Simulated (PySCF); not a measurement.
F$_{3}$Fe, sextet, geometry from GFN2-xTB (pyramidal here, whereas the free molecule is trigonal planar and so has no dipole moment).

Here is a job for PySCF.
```python
from pyscf import gto, scf, dft

mol = gto.M(
    atom='''
Fe    0.084720   -0.138893   -0.361811
F    -1.483611   -0.754423    0.361071
F    -0.085927    1.682882   -0.247294
F     1.324791   -0.527211    0.931454
''',
    basis='6-31g',
    charge=0,
    spin=5,
    verbose=4,
)

mf = dft.UKS(mol)
mf.xc = 'r2scan'
mf.kernel()
```

Question: Estimate the dipole moment that PySCF with R2SCAN/6-31G returns for this input.

Answer: 5.37 D

Question: Give the number of basis functions at the level R2SCAN/6-31G.

Answer: 54

Question: Give the Mulliken (on the basis functions themselves) charges in atom order at the level R2SCAN/6-31G.

Answer: Fe1 1.30, F2 -0.43, F3 -0.43, F4 -0.43

These values belong to the state on which the SCF converged, which isn't shown to be the lowest.
